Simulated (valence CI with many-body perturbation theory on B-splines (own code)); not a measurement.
## Lr LXXXIX: electric-dipole lines

Method: relativistic CI+MBPT: five valence electrons over a frozen Dirac-Fock core [Ne], radial functions for each j: 9 s, 9 p, 8 d, 6 f, 3 g, 1 h, with the one-electron correlation potential Σ1, the two-electron term Σ2, the three-electron term Σ3, Breit, model QED; selected CI, second order for the rest (own B-spline code, finite nucleus).

The last digits are not significant, and no measured levels were compared; by estimate large intervals hold to a few tenths of a per cent, small ones and those within an open d or f shell to about a per cent. Among the levels kept, up to 620 cm⁻¹ of a level comes from second order outside the variational space, and about a tenth of that is noise between levels of different J, which matters for small intervals.

Lines 151 to 200 of 224 in falling wavelength, among levels below 3072.2 eV, chosen from the strongest by gf and those to the six lowest levels. Wavelengths and rates use the calculated energies. Electric multipoles are in the length gauge, E1 and E2 with the static RPA response of the core. Weak lines are less certain than strong ones. Lines between different terms over intervals too small for the method are left out, as are lines whose strength nearly cancels. The highest levels of a list are the least certain.

Levels are named by their leading jj configuration (3d3/2^4 stands for four electrons in 3d with j = 3/2), which in mixed levels can hold well under half, so a name can repeat and another be missing. Letters in brackets count levels of one name in rising energy.

```csv
λ vac (Å),Upper,Lower,A (s⁻¹),log gf,Branch %
15.99,(3s 3p1/2^2 3p3/2 3d5/2) J=7/2 [b],(3s 3p1/2^2 3p3/2^2) J=5/2,8.52e+11,-0.58,4.9
15.97,(3s^2 3p1/2 3d3/2 3d5/2) J=3/2 [a],(3s^2 3p1/2 3p3/2 3d3/2) J=3/2 [a],2.96e+11,-1.34,8.5
15.71,(3s^2 3p1/2 3p3/2 3d5/2) J=3/2 [b],(3s^2 3p1/2 3p3/2^2) J=3/2,6.62e+08,-4.01,0.0
15.70,(3s^2 3p1/2 3d3/2 3d5/2) J=5/2 [a],(3s 3p1/2^2 3p3/2^2) J=5/2,6.62e+10,-1.83,2.1
15.66,(3s^2 3p1/2 3d3/2 3d5/2) J=7/2 [a],(3s 3p1/2^2 3p3/2^2) J=5/2,9.50e+10,-1.55,2.4
15.64,(3s^2 3p1/2 3p3/2 3d5/2) J=1/2,(3s^2 3p1/2 3p3/2^2) J=3/2,2.41e+11,-1.75,8.7
15.49,(3s 3p1/2^2 3p3/2 3d5/2) J=3/2 [b],(3s 3p1/2^2 3p3/2^2) J=5/2,9.52e+10,-1.86,0.8
12.66,(3s 3p1/2^2 3d3/2^2) J=3/2,(3s^2 3p1/2 3p3/2^2) J=1/2,8.54e+05,-7.09,0.0
12.35,(3s 3p1/2^2 3d3/2^2) J=3/2,(3s^2 3p1/2 3p3/2^2) J=5/2,2.83e+07,-5.59,0.0
12.16,(3s 3p1/2^2 3d3/2^2) J=3/2,(3s^2 3p1/2 3p3/2^2) J=3/2,5.45e+05,-7.32,0.0
12.15,(3s 3p1/2^2 3d3/2^2) J=5/2,(3s^2 3p1/2 3p3/2^2) J=5/2,1.95e+07,-5.59,0.0
12.04,(3s 3p1/2^2 3d3/2^2) J=1/2,(3s^2 3p1/2 3p3/2^2) J=1/2,4.76e+05,-7.68,0.0
11.97,(3s 3p1/2^2 3d3/2^2) J=5/2,(3s^2 3p1/2 3p3/2^2) J=3/2,1.13e+08,-4.84,0.0
11.59,(3s 3p1/2^2 3d3/2^2) J=1/2,(3s^2 3p1/2 3p3/2^2) J=3/2,7.48e+07,-5.52,0.0
11.26,(3s^2 3p1/2 3p3/2^2) J=3/2,(3s^2 3p1/2^2 3d5/2) J=5/2,3.35e+07,-5.59,0.1
11.10,(3s^2 3p1/2 3p3/2^2) J=5/2,(3s^2 3p1/2^2 3d5/2) J=5/2,9.79e+08,-3.96,2.7
8.296,(3s^2 3p1/2 3p3/2^2) J=3/2,(3s^2 3p1/2^2 3d3/2) J=3/2,2.13e+07,-6.06,0.0
8.210,(3s^2 3p1/2 3p3/2^2) J=5/2,(3s^2 3p1/2^2 3d3/2) J=3/2,2.07e+10,-2.90,57.4
8.079,(3s^2 3p1/2 3p3/2^2) J=1/2,(3s^2 3p1/2^2 3d3/2) J=3/2,1.95e+09,-4.42,5.8
7.064,(3s 3p1/2^2 3p3/2 3d3/2) J=5/2 [a],(3s^2 3p1/2^2 3d5/2) J=5/2,5.06e+08,-4.64,0.2
7.054,(3s 3p1/2^2 3p3/2 3d3/2) J=3/2 [a],(3s^2 3p1/2^2 3d5/2) J=5/2,9.20e+08,-4.56,0.1
6.994,(3s 3p1/2^2 3p3/2 3d3/2) J=7/2,(3s^2 3p1/2^2 3d5/2) J=5/2,1.33e+11,-2.11,56.2
6.908,(3s 3p1/2^2 3p3/2 3d3/2) J=3/2 [b],(3s^2 3p1/2^2 3d5/2) J=5/2,1.49e+10,-3.37,0.2
6.898,(3s^2 3p1/2 3d3/2^2) J=5/2,(3s^2 3p1/2^2 3d5/2) J=5/2,1.69e+10,-3.14,0.4
6.741,(3s 3p1/2^2 3p3/2 3d3/2) J=5/2 [b],(3s^2 3p1/2^2 3d5/2) J=5/2,9.32e+09,-3.42,0.0
6.496,(3s^2 3p1/2 3d3/2^2) J=3/2,(3s^2 3p1/2^2 3d5/2) J=5/2,1.85e+10,-3.33,0.0
5.770,(3s 3p1/2^2 3p3/2 3d3/2) J=5/2 [a],(3s^2 3p1/2^2 3d3/2) J=3/2,1.91e+11,-2.24,64.7
5.764,(3s 3p1/2^2 3p3/2 3d3/2) J=3/2 [a],(3s^2 3p1/2^2 3d3/2) J=3/2,1.29e+12,-1.59,90.6
5.759,(3s 3p1/2^2 3p3/2 3d5/2) J=5/2,(3s^2 3p1/2^2 3d5/2) J=5/2,4.67e+12,-0.86,77.1
5.757,(3s 3p1/2^2 3p3/2^2) J=5/2,(3s^2 3p1/2^2 3p3/2) J=3/2,6.56e+12,-0.71,98.9
5.750,(3s 3p1/2^2 3p3/2 3d3/2) J=1/2 [a],(3s^2 3p1/2^2 3d3/2) J=3/2,2.02e+11,-2.70,65.9
5.732,(3s 3p1/2^2 3p3/2 3d5/2) J=7/2 [a],(3s^2 3p1/2^2 3d5/2) J=5/2,7.45e+11,-1.53,26.4
5.714,(3s 3p1/2^2 3p3/2 3d5/2) J=3/2 [a],(3s^2 3p1/2^2 3d5/2) J=5/2,3.31e+12,-1.19,66.5
5.683,(3s 3p1/2^2 3p3/2 3d5/2) J=7/2 [b],(3s^2 3p1/2^2 3d5/2) J=5/2,1.62e+13,-0.20,93.3
5.678,(3s^2 3p1/2 3p3/2 3d3/2) J=3/2 [a],(3s^2 3p1/2^2 3p3/2) J=3/2,5.83e+12,-0.95,98.4
5.666,(3s 3p1/2^2 3p3/2 3d3/2) J=3/2 [b],(3s^2 3p1/2^2 3d3/2) J=3/2,7.88e+12,-0.82,97.4
5.659,(3s^2 3p1/2 3d3/2^2) J=5/2,(3s^2 3p1/2^2 3d3/2) J=3/2,4.39e+12,-0.90,97.1
5.648,(3s^2 3p1/2 3p3/2 3d3/2) J=5/2 [a],(3s^2 3p1/2^2 3p3/2) J=3/2,9.46e+09,-3.57,17.9
5.647,(3s^2 3p1/2 3d3/2 3d5/2) J=5/2 [a],(3s^2 3p1/2^2 3d5/2) J=5/2,5.95e+11,-1.77,19.0
5.646,(3s^2 3p1/2 3p3/2 3d3/2) J=1/2 [a],(3s^2 3p1/2^2 3p3/2) J=3/2,7.14e+12,-1.17,99.3
5.641,(3s^2 3p1/2 3d3/2 3d5/2) J=7/2 [a],(3s^2 3p1/2^2 3d5/2) J=5/2,1.93e+12,-1.13,49.1
5.625,(3s^2 3p1/2 3p3/2 3d3/2) J=1/2 [b],(3s^2 3p1/2^2 3p3/2) J=3/2,1.75e+12,-1.78,94.6
5.619,(3s^2 3p1/2 3p3/2 3d3/2) J=3/2 [b],(3s^2 3p1/2^2 3p3/2) J=3/2,7.51e+12,-0.85,98.6
5.619,(3s 3p1/2^2 3p3/2 3d5/2) J=3/2 [b],(3s^2 3p1/2^2 3d5/2) J=5/2,9.51e+12,-0.74,82.4
5.613,(3s 3p1/2^2 3p3/2 3d3/2) J=1/2 [b],(3s^2 3p1/2^2 3d3/2) J=3/2,2.03e+13,-0.72,99.0
5.612,(3s^2 3p1/2 3d3/2 3d5/2) J=5/2 [b],(3s^2 3p1/2^2 3d5/2) J=5/2,4.57e+12,-0.89,64.6
5.604,(3s^2 3p1/2 3d3/2 3d5/2) J=3/2 [a],(3s^2 3p1/2^2 3d5/2) J=5/2,1.15e+12,-1.66,32.9
5.553,(3s 3p1/2^2 3p3/2 3d3/2) J=5/2 [b],(3s^2 3p1/2^2 3d3/2) J=3/2,7.85e+13,0.34,99.9
5.476,(3s^2 3p1/2 3p3/2 3d3/2) J=5/2 [b],(3s^2 3p1/2^2 3p3/2) J=3/2,6.91e+13,0.27,100.0
5.430,(3s^2 3p1/2 3d3/2 3d5/2) J=5/2 [c],(3s^2 3p1/2^2 3d5/2) J=5/2,1.23e+14,0.51,98.4
```

Timing: the calculation behind this took 2.4 min (wall time) on one thread of Intel Xeon 6975P-C (Granite Rapids). The host was shared with other jobs, which can slow a run.
